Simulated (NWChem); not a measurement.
```tsv
	SMILES	formula	geometry optimised at
A	C[Si](C)(C)Cl	C3H9ClSi	PBE0/def2-SVP
B	C(Cl)F	CH2ClF	PBE0/def2-SVP
C	ClC(C)(C)Cl	C3H6Cl2	PBE0/def2-SVP
D	C[As](C)C	C3H9As	PBE0/def2-SVP
```

### Question
Rank by dipole moment, lowest first, as NWChem gives it at B3LYP/STO-3G.

### Answer
D (0.76 D), B (1.99 D), C (2.68 D), A (3.06 D)
